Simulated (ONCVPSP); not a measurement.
# Cr: excitation energies, all-electron against ONCV

```json
{
 "Element": "Cr (Z = 24)",
 "Generator": "ONCVPSP 4.0.1",
 "Type": "optimised norm-conserving Vanderbilt (ONCV)",
 "Functional": "LDA (Perdew-Wang 92)",
 "Relativity": "scalar-relativistic",
 "Frozen core": "[Ne]",
 "Valence charge": "14",
 "Reference configuration": "3s2 3p6 3d5 4s1",
 "Partial waves": "3s+4s: rc 1.80 bohr, ncon 3, nbas 7, qcut 7.9 1/bohr, 2 projectors; 3p: rc 1.35 bohr, ncon 3, nbas 7, qcut 8.8 1/bohr, 2 projectors, debl 0.7 Ha; 3d: rc 1.15 bohr, ncon 3, nbas 7, qcut 16 1/bohr, 2 projectors, debl 2.8 Ha",
 "Local potential": "polynomial inside 1.05 bohr (lpopt 5, dvloc0 0 Ha)",
 "Core correction": "polynomial model core, fcfact 0.35"
}
```

In the p channel the program set the typed energies aside and used -1.667, 0.250 Ha.

Energies are relative to the spin-unpolarised reference configuration 3s2 3p6 3d5 4s1; without spin polarisation the order of configurations can differ from experiment. Not all tests gave a result: 1 of 4 tests not solved or not reliable.

| valence configuration | charge | ΔE all-electron (eV) | error AE − PS (meV) |
| --- | --- | --- | --- |
| 3s2 3p6 3d5 4s0 | +1 | 7.133 | +0.5 |
| 3s2 3p6 3d4 4s0 | +2 | 23.476 | -0.5 |
| 3s2 3p5 3d5 4s1 | +1 | 51.471 | +11 |

The ONCVPSP run behind this took 3 s of wall time on one thread (processor not recorded).
